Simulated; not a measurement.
The aim was a calculation of C$_{4}$H$_{6}$, charge +1, doublet, at a GFN2-xTB geometry (a state made from the parent by changing its charge; the spin is typed, not shown lowest) with SVWN5/STO-3G.

Input for the program:
Input:
```yaml
crystal:
  periodic: [false, false, false]
  atoms:
    - {symbol: C, position_ang: [1.71665213, 0.23385619, -0.65421520]}
    - {symbol: C, position_ang: [0.68274168, -0.14002771, 0.14349386]}
    - {symbol: C, position_ang: [-0.68274168, 0.14002771, -0.14349386]}
    - {symbol: C, position_ang: [-1.71665213, -0.23385619, 0.65421520]}
    - {symbol: H, position_ang: [1.60973557, 0.96661348, -1.44374069]}
    - {symbol: H, position_ang: [2.70290166, -0.19391727, -0.52929052]}
    - {symbol: H, position_ang: [0.88858126, -0.68913391, 1.05875241]}
    - {symbol: H, position_ang: [-0.88858126, 0.68913391, -1.05875241]}
    - {symbol: H, position_ang: [-2.70290166, 0.19391727, 0.52929052]}
    - {symbol: H, position_ang: [-1.60973557, -0.96661348, 1.44374069]}
basis:
  gaussian:
    orbitals: STO-3G
hamiltonian:
  xc: {name: SVWN5}
total_charge: 1
magnetization: {spin_polarized: true, initial_magnetization: 1}
accuracy: tight
```

Output, abridged:

```
Error: YAML parse error: error: line 21 column 1: unknown variant `tight`, expected one of low, medium, high
  --> <input>:21:1
   |
19 | total_charge: 1
20 | magnetization: {spin_polarized: true, initial_magnetization: 1}
21 | accuracy: tight
   | ^ unknown variant `tight`, expected one of low, medium, high
```

Diagnose this run.

accuracy has a value that isn't offered. The program stops before any SCF cycle: `Error: YAML parse error: error: line 21 column 1: unknown variant 'tight', expected one of low, medium, high`. Mend: low, medium or high.
```diff
 magnetization: {spin_polarized: true, initial_magnetization: 1}
-accuracy: tight
```
The mended run converges to -152.31813 Eh.
